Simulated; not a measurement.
Vertical ionisation energy (eV) of eight compounds of closed-shell metals: PBE beside CAM-B3LYP, computed with an electronic-structure code for isolated molecules in the bases named; differences from unrounded values. The eight are the first of their class met in an unordered collection, after screening for sound electronic states; none was chosen by its value. Functionals give these values as differences of separate SCF runs (ΔSCF), EOM-CCSD as a root; each molecule has one DFT geometry for both levels.

```tsv
molecule	basis	CAM-B3LYP	PBE	difference
Al(F)(Cl)2(OH2) (AlCl2FH2O), SMILES O.[F][Al]([Cl])[Cl] (of its parts, which are bonded in the computed structure), neutral, multiplicity 1	def2-SVPD	11.46	10.71	-0.75
Al(H)3(HNMe2) (C₂H₁₀AlN), SMILES CNC.[AlH3] (of its parts, which are bonded in the computed structure), neutral, multiplicity 1	def2-SVPD	9.83	9.31	-0.51
C₂H₅AlF₂, SMILES C[CH2][Al]([F])[F]	def2-SVPD	11.07	10.59	-0.48
Al(F)(OH)(SMe) (CH4AlFOS), SMILES [S](C)[Al]([F])[OH]	def2-SVPD	9.66	9.46	-0.20
Mg(Et)(SH) (C₂H₆MgS), SMILES C[CH2][Mg][SH]	def2-SVPD	8.90	8.36	-0.54
Ga(H)(Cl)2(SH2) (Cl2GaH3S), SMILES S.[GaH]([Cl])[Cl] (of its parts, which are bonded in the computed structure), neutral, multiplicity 1	def2-SVPD	10.83	9.99	-0.85
Al(H)(Br)(OMe) (CH₄AlBrO), SMILES [Br][AlH][O]C	def2-SVPD	10.75	9.98	-0.77
CH5AlOSe, SMILES C[O][AlH][SeH]	def2-SVPD	9.61	9.11	-0.50
```

PBE lies below CAM-B3LYP in 8 and above it in 0 of the eight; the mean signed difference is -0.57 and the largest -0.85 eV.
